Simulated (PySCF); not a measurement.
Isomers of C7H13FSSi.

All values: PBE0/pcSseg-1 (PySCF) at GFN2-xTB geometries, gas phase, one conformer each.

Question: Rank by the highest IAO charge on any atom, highest value first.
A. `[CH2:1]=[C:2]([CH3:3])[C@@:4]([CH3:5])([SiH3:6])[C:7](=[S:8])[CH2:9][F:10]` with C1–C2–C4–C5 80°, C2–C4–C7–S8 137°, C4–C7–C9–F10 -9°
B. `[CH3:1][S:2]/[C:3](=[CH:4]/[CH:5]1[CH2:6][CH2:7][CH2:8]1)[SiH2:9][F:10]` with C1–S2–C3–C4 0°, C3–C4–C5–C6 -144°, S2–C3–Si9–F10 133°, C4–C5–C6–C7 -129°, C5–C6–C7–C8 11°, C6–C7–C8–C5 -11°, C4–C5–C8–C7 130°
C. `[CH3:1][C:2]#[C:3][CH2:4][C@H:5]([F:6])[SiH2:7][S:8][CH2:9][CH3:10]` with C3–C4–C5–F6 176°, C4–C5–Si7–S8 -95°, C5–Si7–S8–C9 164°, Si7–S8–C9–C10 70°
D. `[CH3:1][C@:2]([SiH3:3])([C:4](=[S:5])[CH2:6][F:7])[CH:8]1[CH2:9][CH2:10]1` with C1–C2–C4–S5 20°, C2–C4–C6–F7 -40°, C1–C2–C8–C9 56°

Answer: B (+1.079 e), C (+0.672 e), D (+0.614 e), A (+0.596 e).

Question: Rank by the highest Hirshfeld charge on any atom, lowest value first.
A. `[CH2:1]=[CH:2][CH2:3][C@:4]([CH3:5])([SiH3:6])[C:7](=[S:8])[CH2:9][F:10]` with C1–C2–C3–C4 -123°, C2–C3–C4–C5 -69°, C3–C4–C7–S8 -143°, C4–C7–C9–F10 33°
B. `[CH3:1][CH2:2][C@:3]1([F:4])[CH2:5][CH:6]=[C:7]1[SiH2:8][S:9][CH3:10]` with C1–C2–C3–F4 62°, C6–C7–Si8–S9 -24°, C7–Si8–S9–C10 -179°
C. `[CH3:1][S:2]/[C:3](=[CH:4]/[CH:5]1[CH2:6][CH2:7][CH2:8]1)[SiH2:9][F:10]` with C1–S2–C3–C4 0°, C3–C4–C5–C6 -144°, S2–C3–Si9–F10 133°, C4–C5–C6–C7 -129°, C5–C6–C7–C8 11°, C6–C7–C8–C5 -11°, C4–C5–C8–C7 130°

Answer: B (+0.305 e), A (+0.319 e), C (+0.413 e).

All values together:

```csv
SMILES,μ (D),HOMO (eV),LUMO (eV),lowest IAO charge (e),highest IAO charge (e),lowest Hirshfeld charge (e),highest Hirshfeld charge (e)
CC[C@]1(F)CC=C1[SiH2]SC,0.99,-6.75,-0.71,-0.499 (C),+0.684 (Si),-0.120 (C),+0.305 (Si)
CC#CC[C@H](F)[SiH2]SCC,2.59,-6.71,0.17,-0.435 (C),+0.672 (Si),-0.121 (F/C),+0.300 (Si)
C=C(C)[C@@](C)([SiH3])C(=S)CF,1.74,-6.50,-2.19,-0.423 (C),+0.596 (Si),-0.125 (C),+0.314 (Si)
CCCS[SiH2]C1=CC[C@@H]1F,1.08,-6.79,-0.72,-0.419 (C),+0.686 (Si),-0.125 (F),+0.305 (Si)
CS/C(=C/C1CCC1)[SiH2]F,2.37,-6.15,-0.58,-0.542 (F),+1.079 (Si),-0.202 (F),+0.413 (Si)
C[C@]([SiH3])(C(=S)CF)C1CC1,2.04,-6.41,-2.20,-0.414 (C),+0.614 (Si),-0.126 (C),+0.318 (Si)
C=CC[C@](C)([SiH3])C(=S)CF,1.79,-6.43,-2.18,-0.413 (C),+0.612 (Si),-0.127 (C),+0.319 (Si)
```

Conformers: `[CH3:1][CH2:2][C@:3]1([F:4])[CH2:5][CH:6]=[C:7]1[SiH2:8][S:9][CH3:10]` with C1–C2–C3–F4 62°, C6–C7–Si8–S9 -24°, C7–Si8–S9–C10 -179°; `[CH3:1][C:2]#[C:3][CH2:4][C@H:5]([F:6])[SiH2:7][S:8][CH2:9][CH3:10]` with C3–C4–C5–F6 176°, C4–C5–Si7–S8 -95°, C5–Si7–S8–C9 164°, Si7–S8–C9–C10 70°; `[CH2:1]=[C:2]([CH3:3])[C@@:4]([CH3:5])([SiH3:6])[C:7](=[S:8])[CH2:9][F:10]` with C1–C2–C4–C5 80°, C2–C4–C7–S8 137°, C4–C7–C9–F10 -9°; `[CH3:1][CH2:2][CH2:3][S:4][SiH2:5][C:6]1=[CH:7][CH2:8][C@@H:9]1[F:10]` with C1–C2–C3–S4 -67°, C2–C3–S4–Si5 106°, C3–S4–Si5–C6 172°, S4–Si5–C6–C7 -13°; `[CH3:1][S:2]/[C:3](=[CH:4]/[CH:5]1[CH2:6][CH2:7][CH2:8]1)[SiH2:9][F:10]` with C1–S2–C3–C4 0°, C3–C4–C5–C6 -144°, S2–C3–Si9–F10 133°, C4–C5–C6–C7 -129°, C5–C6–C7–C8 11°, C6–C7–C8–C5 -11°, C4–C5–C8–C7 130°; `[CH3:1][C@:2]([SiH3:3])([C:4](=[S:5])[CH2:6][F:7])[CH:8]1[CH2:9][CH2:10]1` with C1–C2–C4–S5 20°, C2–C4–C6–F7 -40°, C1–C2–C8–C9 56°; `[CH2:1]=[CH:2][CH2:3][C@:4]([CH3:5])([SiH3:6])[C:7](=[S:8])[CH2:9][F:10]` with C1–C2–C3–C4 -123°, C2–C3–C4–C5 -69°, C3–C4–C7–S8 -143°, C4–C7–C9–F10 33°.

Cost: 7 timed runs behind this (PBE0/pcSseg-1 NMR shielding; inputs of 23 atoms) needed 52 s to 1.8 min of wall time each (median 80 s), on one thread of various Arm Neoverse and Intel Xeon processors. The hosts were shared, so the times are rough.
